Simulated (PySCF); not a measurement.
silane (H₄Si), singlet, geometry from GFN2-xTB; CCSD/pcseg-1 (PySCF).

A correct input:

The PySCF input:
```python
from pyscf import gto, scf, cc

mol = gto.M(
    atom='''
Si   -0.000000    0.000000   -0.000000
H     0.856871    0.832074    0.840902
H    -0.856856   -0.827130    0.845780
H    -0.829613    0.854388   -0.845845
H     0.829598   -0.859332   -0.840837
''',
    basis='pcseg-1',
    charge=0,
    spin=0,
    verbose=3,
)

mf = scf.RHF(mol)
mf.kernel()

mycc = cc.CCSD(mf)
mycc.kernel()
print('E(CCSD) = %.10f' % mycc.e_tot)
```

It converges to -291.36390 Eh.

Edit:
```diff
 mf = scf.RHF(mol)
-mf.kernel()
```

Task: Predict the outcome of the edited job.

Result: The SCF wasn't run ahead of the correlated step. The program accepts it and gives the same energy as the correct input, -291.36390 Eh, so here the slip does no harm.

Edit:
```diff
 mf = scf.RHF(mol)
+mf.max_cycles = 200
+mf.conv_tol = 1e-2
 mf.kernel()
```

Task: What happens when this is run?

Result: mf.max_cycles is no attribute (max_cycle is), and conv_tol is loose. The run ends without an error and gives nearly the same energy, 5.1 µEh from the correct input's -291.36390 Eh.

Edit:
```diff
 ''',
-    basis='pcseg-1',
+    basis='pcsge-1',
     charge=0,
```

Task: What happens when this is run?

Result: The basis name is misspelt as pcsge-1. The run stops with an error: `pyscf.lib.exceptions.BasisNotFoundError: pcsge-1`.

Edit:
```diff
     basis='pcseg-1',
-    charge=0,
+    charge=1,
     spin=0,
```

Task: What does the program do after this edit?

Result: The charge was typed as 1. The run stops with an error: `RuntimeError: Electron number 17 and spin 0 are not consistent`.
